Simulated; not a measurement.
Se II, 33 electrons, occupied as [Ar] 3d10 4s2 4p1 4d2 (not the ground configuration). Calculated with a radial shooting solver on a logarithmic mesh with Libxc functionals: Dirac Kohn-Sham, PBEsol, spin-unpolarised, spherical densities, finite nucleus; open shells fill j = l - 1/2 first; Fermi nuclear charge, rms radius 4.14 fm.

Spin-orbit splittings of the eigenvalues, e(l+1/2) - e(l-1/2), with zeta = 2 splitting/(2l+1) and mean radii in bohr:

2p: occ. 6; splitting (eV) 41.72; zeta (eV) 27.81; <r> j=l-1/2 0.1686; <r> j=l+1/2 0.1724
3p: occ. 6; splitting (eV) 5.879; zeta (eV) 3.919; <r> j=l-1/2 0.5824; <r> j=l+1/2 0.5929
3d: occ. 10; splitting (eV) 0.8991; zeta (eV) 0.3597; <r> j=l-1/2 0.6251; <r> j=l+1/2 0.6293
4p: occ. 1; splitting (eV) 0.5256; zeta (eV) 0.3504; <r> j=l-1/2 1.969; <r> j=l+1/2 2.001
4d: occ. 2; splitting (eV) 0.02943; zeta (eV) 0.01177; <r> j=l-1/2 3.446; <r> j=l+1/2 3.461
5p: occ. 0; splitting (eV) 0.07965; zeta (eV) 0.05310; <r> j=l-1/2 5.406; <r> j=l+1/2 5.472

Run time: the calculation behind this needed 0.17 s on one thread (processor not recorded).
